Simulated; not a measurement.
Ar, configuration [Ar]. All-electron calculation, scalar-relativistic Kohn-Sham, PBE, spin-polarised, spherical densities, finite nucleus; Fermi nuclear charge, rms radius 3.4274 fm. Program: a radial shooting solver on a logarithmic mesh with Libxc functionals.

Radial electron density D(r) = 4 pi r^2 rho(r):

```
   r/bohr * D(r) (the largest magnitude, 21.1, reaches the edge; | marks zero)
 0.006508 |   *
 0.007338 |    *
  0.00834 |      *
 0.009403 |       *
   0.0106 |         *
  0.01195 |           *
  0.01348 |              *
   0.0152 |                *
  0.01727 |                    *
  0.01947 |                       *
  0.02196 |                           *
  0.02476 |                               *
  0.02791 |                                    *
  0.03147 |                                        *
  0.03577 |                                            *
  0.04033 |                                                *
  0.04547 |                                                   *
  0.05127 |                                                     *
  0.05781 |                                                      *
   0.0657 |                                                     *
  0.07408 |                                                   *
  0.08352 |                                                *
  0.09417 |                                             *
   0.1062 |                                         *
   0.1197 |                                       *
   0.1361 |                                     *
   0.1534 |                                     *
    0.173 |                                        *
    0.195 |                                            *
   0.2199 |                                                *
   0.2479 |                                                    *
   0.2818 |                                                      *
   0.3177 |                                                     *
   0.3582 |                                                 *
   0.4039 |                                           *
   0.4554 |                                   *
   0.5175 |                          *
   0.5835 |                  *
   0.6579 |             *
   0.7418 |           *
   0.8364 |           *
    0.943 |            *
    1.072 |             *
    1.208 |              *
    1.363 |              *
    1.536 |            *
    1.732 |          *
    1.953 |       *
     2.22 |     *
    2.503 |   *
    2.822 | *
    3.181 |*
    3.587 |*
    4.044 *
    4.597 *
    5.183 *
    5.843 *
```

D(r) has 3 maxima, at r = 0.0583, 0.291, 1.23 bohr, and minima at 0.140, 0.797 bohr, inside which lie 2.17, 10.35 electrons.

The calculation behind this needed 0.13 s on one thread (processor not recorded).
